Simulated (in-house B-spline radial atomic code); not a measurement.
Spin-orbit splittings of orbital energies (j = l + 1/2 less j = l - 1/2) and ratios of mean radii (lower j over upper j) along the 40-electron series, configuration [Kr] 4d4. Computed with a B-spline radial code for spherical atoms: Dirac-Hartree-Fock, average of the configuration, finite nuclei.

For ions that NIST doesn't list, the configuration is carried over from the isoelectronic series.

| ion | Z | splitting of 4d (eV) | radius ratio of 4d | splitting of 2p (eV) | radius ratio of 2p | splitting of 3d (eV) | radius ratio of 3d |
| --- | --- | --- | --- | --- | --- | --- | --- |
| Pu54+ | 94 | 66.646 | 0.97603 | 4269.86 | 0.80885 | 205.49 | 0.96127 |
| Am55+ | 95 | 70.377 | 0.97549 | 4503.64 | 0.80389 | 216.01 | 0.9604 |
| Cm56+ | 96 | 74.264 | 0.97495 | 4749.12 | 0.79883 | 226.95 | 0.95952 |
| Bk57+ | 97 | ? | ? | ? | ? | ? | ? |
| Cf58+ | 98 | 82.527 | 0.97384 | 5276.91 | 0.7884 | 250.08 | 0.95772 |
| Es59+ | 99 | 86.912 | 0.97327 | 5560.63 | 0.78302 | 262.3 | 0.95681 |
| Fm60+ | 100 | 91.472 | 0.97269 | 5858.42 | 0.77753 | 274.98 | 0.95588 |
| Md61+ | 101 | 96.212 | 0.97211 | 6171.13 | 0.77191 | 288.13 | 0.95494 |
| No62+ | 102 | 101.14 | 0.97152 | 6499.51 | 0.76618 | 301.75 | 0.95399 |
| Lr63+ | 103 | 106.25 | 0.97092 | 6844.25 | 0.76032 | 315.86 | 0.95303 |
| Rf64+ | 104 | 111.56 | 0.97032 | 7206.54 | 0.75433 | 330.47 | 0.95206 |
| Db65+ | 105 | 117.07 | 0.9697 | 7587.21 | 0.7482 | 345.6 | 0.95108 |
| Sg66+ | 106 | 122.79 | 0.96908 | 7987.3 | 0.74194 | 361.26 | 0.95008 |
| Bh67+ | 107 | 128.72 | 0.96845 | 8407.91 | 0.73554 | 377.46 | 0.94908 |
| Hs68+ | 108 | 134.86 | 0.96782 | 8850.35 | 0.72898 | 394.21 | 0.94806 |
| Mt69+ | 109 | 141.23 | 0.96717 | 9315.32 | 0.72229 | 411.53 | 0.94703 |
| Ds70+ | 110 | 147.82 | 0.96652 | 9804.76 | 0.71544 | 429.42 | 0.94599 |
| Rg71+ | 111 | 154.65 | 0.96586 | 10320.3 | 0.70842 | 447.91 | 0.94494 |
| Cn72+ | 112 | 161.72 | 0.96519 | 10863.2 | 0.70123 | 467.01 | 0.94387 |
| Fl74+ | 114 | ? | ? | ? | ? | ? | ? |
| Mc75+ | 115 | 184.41 | 0.96313 | 12674.7 | 0.67862 | 528.09 | 0.94061 |
| Lv76+ | 116 | ? | ? | ? | ? | ? | ? |
| Ts77+ | 117 | 200.84 | 0.96172 | 14055.5 | 0.66259 | 572.11 | 0.93838 |
| Og78+ | 118 | 209.46 | 0.961 | 14805.2 | 0.65427 | 595.15 | 0.93725 |

Q: Fill in the row of Bk57+.

A: splitting of 4d (eV): 78.313; radius ratio of 4d: 0.97439; splitting of 2p (eV): 5006.66; radius ratio of 2p: 0.79367; splitting of 3d (eV): 238.3; radius ratio of 3d: 0.95863.

Q: Fill in the row of Fl74+.

A: splitting of 4d (eV): 176.59; radius ratio of 4d: 0.96383; splitting of 2p (eV): 12038.3; radius ratio of 2p: 0.68634; splitting of 3d (eV): 507.09; radius ratio of 3d: 0.94171.

Q: Fill in the row of Lv76+.

A: splitting of 4d (eV): 192.49; radius ratio of 4d: 0.96243; splitting of 2p (eV): 13346.1; radius ratio of 2p: 0.67071; splitting of 3d (eV): 549.76; radius ratio of 3d: 0.9395.

Q: With what power of Z does the column «splitting of 2p (eV)» change over this range?

A: A fit of the logarithm of its size against log Z from Z = 94 to 118 has slope 5.46. An unscreened hydrogenic electron would give 4 at low Z; screening and relativity both raise the apparent power.

Run times: 24 timed runs behind this needed 0.4 to 1.3 s of wall time each (median 0.66 s), on one thread (processor not recorded).
